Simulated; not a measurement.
# A basis-limit estimate, worked out

An elementary step of CH6ClFSi, closed shell (SiH₂ClF ([F][SiH2][Cl]) + CH₄ → CH₅ClSi ([CH3][SiH2][Cl]) + HF; bonds formed: Si1–C7, F2–H6; bonds broken: Si1–F2, H6–C7). “Start” is the structure reached by relaxing down from the saddle towards the reactants; PBE0-D4/def2-TZVP structures. The saddle:

Si1  (-0.872, 0.490, -0.091)
F2  (-1.194, -1.333, -0.534)
H3  (-1.252, 0.839, -1.467)
H4  (-1.800, 0.328, 1.037)
Cl5  (-0.064, 2.371, 0.470)
H6  (-0.017, -1.067, -0.221)
C7  (1.017, -0.380, 0.145)
H8  (1.193, -0.100, 1.181)
H9  (1.571, 0.253, -0.544)
H10  (1.418, -1.401, 0.024)
(Å)

Basis: def2-TZVPP and def2-QZVPP; cores frozen in the correlated methods.

Energies in eV:

| quantity | saddle | start |
| --- | --- | --- |
| Hartree–Fock, triple zeta (X = 3) | -24198.91946 | -24202.87798 |
| Hartree–Fock, quadruple zeta (X = 4) | -24199.70165 | -24203.67705 |
| MP2 correlation, X = 3 | -21.70441 | -20.69879 |
| MP2 correlation, X = 4 | -23.54317 | -22.50479 |
| CCSD(T) correlation, X = 3 | -23.69162 | -22.77424 |

Question: Work out the barrier at the basis limit: extrapolate Hartree–Fock as E(X) = E∞ + A exp(−7.88 √X) and the MP2 correlation as E(X) = E∞ + B X^−2.97 (the exponents that Neese and Valeev fitted for def2-TZVPP and QZVPP), then add CCSD(T) − MP2 in triple zeta.

Answer: Each step is linear, so take the differences first (saddle − start): Hartree–Fock 3.95852 (X = 3) and 3.97540 (X = 4); MP2 correlation -1.00562 and -1.03838; CCSD(T) correlation -0.91738.
Two points give E∞ = E(4) + w [E(4) − E(3)], with w = 1/(exp(7.88 (2 − √3)) − 1) = 0.1377 for Hartree–Fock and w = 1/((4/3)^2.97 − 1) = 0.7407 for the correlation.
Hartree–Fock: 3.97540 + 0.1377 × 0.01688 = 3.9777 eV.
MP2 correlation: -1.03838 + 0.7407 × (-0.03276) = -1.0626 eV.
CCSD(T) − MP2: -0.91738 − (-1.00562) = 0.0882 eV.
Sum: 3.9777 + (-1.0626) + 0.0882 = 3.0033 eV, or 69.26 kcal/mol. Plain CCSD(T) in triple zeta gives 3.0411 eV, so the larger basis shifts the result by -0.0378 eV.

The T1 diagnostic stays at or below 0.011.

Labels in which every atom is bracketed show which atoms are joined, not bond orders.

For scale, one of the runs: CCSD(T)/def2-TZVPP, 230 basis functions, launched by `dft run in.yaml --threads 3 --pin off --events-out ev --progress --plain --max-ram 6092MiB`. Time: 52 s of wall clock on 3 CPU threads of an Intel Xeon; the host was shared. Peak host memory: 4.1 GiB.
